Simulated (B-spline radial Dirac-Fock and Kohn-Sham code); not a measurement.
# Md¹⁴⁺: eigenvalues, ΔSCF and the reference

System: the Md¹⁴⁺ ion, configuration [Xe] 4f14 5d10 5f6 6s2 6p1.

The density-functional columns are spherical, spin-unpolarised Dirac-Kohn-Sham results without Breit or QED terms: −ε is minus the orbital energy of the initial state and ΔSCF the difference of two total energies. The reference in the last column comes from Dirac-Fock ΔSCF + Breit + QED. All numbers are from a radial atomic solver, in eV; a selection of levels is shown. The Kohn-Sham columns are given as differences from the reference. For the 1s level of heavy atoms much of the gap between ΔSCF and the reference is the Breit and QED part, -1027.9 eV here; for other levels the error of the functional can be larger.

```tsv
level	LDA −ε − DF	LDA ΔSCF − DF	Dirac-Fock
K (1s)	+123.8	+1036.7	145810.4
L1 (2s)	-190.5	-6.6	28686.1
L2 (2p1/2)	-95.6	+147.6	27726.5
L3 (2p3/2)	-165.1	+12.0	21644.3
M1 (3s)	-134.9	-74.9	7736.2
M2 (3p1/2)	-104.8	-39.4	7298.4
M3 (3p3/2)	-109.9	-55.3	5851.9
M4 (3d3/2)	-83.9	-18.7	5181.0
M5 (3d5/2)	-88.2	-26.4	4908.3
N1 (4s)	-84.1	-54.6	2316.6
N2 (4p1/2)	-71.4	-41.6	2112.6
N3 (4p3/2)	-69.7	-43.0	1714.2
N4 (4d3/2)	-53.9	-26.7	1395.6
N5 (4d5/2)	-53.7	-27.2	1325.2
N6 (4f5/2)	-31.3	-3.4	903.9
N7 (4f7/2)	-31.9	-4.3	884.8
O1 (5s)	-36.1	-18.9	753.5
O2 (5p1/2)	-29.0	-12.1	665.9
O3 (5p3/2)	-30.6	-15.2	560.5
O4 (5d3/2)	-18.3	-3.6	428.6
O5 (5d5/2)	-18.6	-4.2	412.3
O6,7 (5f)	-10.0	+2.8	262.7
P1 (6s)	-5.0	+5.4	299.0
P2,3 (6p)	-6.3	+2.9	250.7
```

Values without a named source are computed, but for edge energies of neutral atoms, which are taken from tables.
